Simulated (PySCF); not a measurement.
Br3Ga, charge +2, triplet, at a GFN2-xTB geometry of the parent state (such geometries of metal compounds can be far from the true shape) (a state made from the parent by changing its charge; the spin is typed, not shown lowest); HF/3-21G in PySCF.

PySCF was given this input:
```python
from pyscf import gto, scf

mol = gto.M(
    atom='''
Ga    0.00000000    0.00000000   -0.00000000
Br    2.23134831   -0.34155522   -0.68288190
Br   -0.79598335   -1.01028512    1.97677450
Br   -1.43536497    1.35184034   -1.29389260
''',
    basis='3-21g',
    charge=2,
    spin=2,
    verbose=4,
)

mf = scf.UHF(mol)
mf.kernel()
mf.analyze()
```

It wrote (shortened):

```
PySCF version 2.14.0

[INPUT] verbose = 4
[INPUT] num. atoms = 4
[INPUT] num. electrons = 134
[INPUT] charge = 2
[INPUT] spin (= nelec alpha-beta = 2S) = 2
[INPUT] symmetry False subgroup None
[INPUT] Mole.unit = angstrom
[INPUT] Symbol           X                Y                Z      unit          X                Y                Z       unit  Magmom
[...]
nuclear repulsion = 1206.4525957808
number of shells = 40
number of NR pGTOs = 216
number of NR cGTOs = 88
basis = 3-21g
ecp = {}

******** <class 'pyscf.scf.uhf.UHF'> ********
method = UHF
initial guess = minao
damping factor = 0
level_shift factor = 0
DIIS = <class 'pyscf.scf.diis.CDIIS'>
diis_start_cycle = 1
diis_space = 8
diis_damp = 0
SCF conv_tol = 1e-09
SCF conv_tol_grad = None
SCF max_cycles = 50
direct_scf = True
direct_scf_tol = 1e-13
number electrons alpha = 68  beta = 66
Set gradient conv threshold to 3.16228e-05
init E= -9584.24514594668

cycle= 1 E= -9593.07471071073  delta_E= -8.83  |g|= 0.259  |ddm|= 1.66
cycle= 2 E= -9593.15475993688  delta_E= -0.08  |g|= 0.147  |ddm|= 0.752
cycle= 3 E= -9593.1904171184  delta_E= -0.0357  |g|= 0.0697  |ddm|= 0.31
cycle= 4 E= -9593.2131567143  delta_E= -0.0227  |g|= 0.0531  |ddm|= 0.246
cycle= 5 E= -9593.23152459888  delta_E= -0.0184  |g|= 0.0299  |ddm|= 0.295
cycle= 6 E= -9593.23720269311  delta_E= -0.00568  |g|= 0.025  |ddm|= 0.155
cycle= 7 E= -9593.2401543987  delta_E= -0.00295  |g|= 0.00902  |ddm|= 0.14
cycle= 8 E= -9593.24065102302  delta_E= -0.000497  |g|= 0.0043  |ddm|= 0.0686
cycle= 9 E= -9593.24072271752  delta_E= -7.17e-05  |g|= 0.00374  |ddm|= 0.0224
cycle= 10 E= -9593.24077883  delta_E= -5.61e-05  |g|= 0.00169  |ddm|= 0.0233
cycle= 11 E= -9593.24079993947  delta_E= -2.11e-05  |g|= 0.00112  |ddm|= 0.0153
cycle= 12 E= -9593.24080886097  delta_E= -8.92e-06  |g|= 0.000513  |ddm|= 0.0104
cycle= 13 E= -9593.24081160673  delta_E= -2.75e-06  |g|= 0.000335  |ddm|= 0.00586
cycle= 14 E= -9593.24081217211  delta_E= -5.65e-07  |g|= 0.000175  |ddm|= 0.0023
cycle= 15 E= -9593.24081233134  delta_E= -1.59e-07  |g|= 5.72e-05  |ddm|= 0.0013
cycle= 16 E= -9593.24081235528  delta_E= -2.39e-08  |g|= 2.61e-05  |ddm|= 0.000461
cycle= 17 E= -9593.24081235992  delta_E= -4.64e-09  |g|= 1.25e-05  |ddm|= 0.000227
cycle= 18 E= -9593.24081236081  delta_E= -8.86e-10  |g|= 6.92e-06  |ddm|= 7.33e-05
Extra cycle  E= -9593.24081236096  delta_E= -1.51e-10  |g|= 5.28e-06  |ddm|= 2.05e-05
converged SCF energy = -9593.24081236096  <S^2> = 2.0068285  2S+1 = 3.0045489
[...]
Total Energy =                       -9593.240812360958444
[...]
spin_pop of  1 Br 3dz^2    -0.00000
spin_pop of  1 Br 3dxz     -0.00000
spin_pop of  1 Br 3dx2-y2   -0.00001
spin_pop of  2 Br 1s        0.00000
spin_pop of  2 Br 2s       -0.00000
spin_pop of  2 Br 3s        0.00000
spin_pop of  2 Br 4s       -0.00062
spin_pop of  2 Br 5s       -0.00017
spin_pop of  2 Br 2px       0.00000
spin_pop of  2 Br 2py       0.00000
spin_pop of  2 Br 2pz       0.00000
spin_pop of  2 Br 3px       0.00001
spin_pop of  2 Br 3py       0.00000
spin_pop of  2 Br 3pz       0.00000
spin_pop of  2 Br 4px       0.02406
spin_pop of  2 Br 4py       0.00928
spin_pop of  2 Br 4pz       0.00861
spin_pop of  2 Br 5px      -0.00002
spin_pop of  2 Br 5py      -0.00002
spin_pop of  2 Br 5pz      -0.00003
spin_pop of  2 Br 3dxy     -0.00000
spin_pop of  2 Br 3dyz     -0.00000
spin_pop of  2 Br 3dz^2    -0.00000
spin_pop of  2 Br 3dxz     -0.00000
spin_pop of  2 Br 3dx2-y2   -0.00000
spin_pop of  3 Br 1s       -0.00000
spin_pop of  3 Br 2s        0.00000
spin_pop of  3 Br 3s        0.00009
spin_pop of  3 Br 4s        0.00399
spin_pop of  3 Br 5s        0.00005
spin_pop of  3 Br 2px       0.00000
spin_pop of  3 Br 2py       0.00000
spin_pop of  3 Br 2pz       0.00000
spin_pop of  3 Br 3px       0.00002
spin_pop of  3 Br 3py       0.00016
spin_pop of  3 Br 3pz       0.00007
spin_pop of  3 Br 4px       0.09934
spin_pop of  3 Br 4py       0.64069
spin_pop of  3 Br 4pz       0.27931
spin_pop of  3 Br 5px       0.00057
spin_pop of  3 Br 5py       0.00147
spin_pop of  3 Br 5pz       0.00091
spin_pop of  3 Br 3dxy     -0.00001
spin_pop of  3 Br 3dyz     -0.00001
spin_pop of  3 Br 3dz^2    -0.00000
spin_pop of  3 Br 3dxz     -0.00000
spin_pop of  3 Br 3dx2-y2   -0.00000
 ** Mulliken Spin Density (per atom)  **
spin density of  0 Ga =     -0.08248
spin density of  1 Br =      1.01472
spin density of  2 Br =      0.04111
spin density of  3 Br =      1.02666
 ** Mulliken pop alpha/beta on meta-lowdin orthogonal AOs **
 ** Mulliken pop       alpha | beta **
In total            68.00000 | 66.00000
 ** Mulliken atomic charges   ( Nelec_alpha | Nelec_beta ) **
charge of  0Ga =      0.69764  (    15.10994     15.19242 )
charge of  1Br =      0.58704  (    17.71384     16.69912 )
charge of  2Br =      0.12569  (    17.45771     17.41660 )
charge of  3Br =      0.58963  (    17.71852     16.69185 )

WARN: System has nonzero charge 2; the dipole moment is origin-dependent.
Location of origin: [0. 0. 0.]

Dipole moment(X, Y, Z, Debye):  1.78825,  2.56399, -4.89154
```
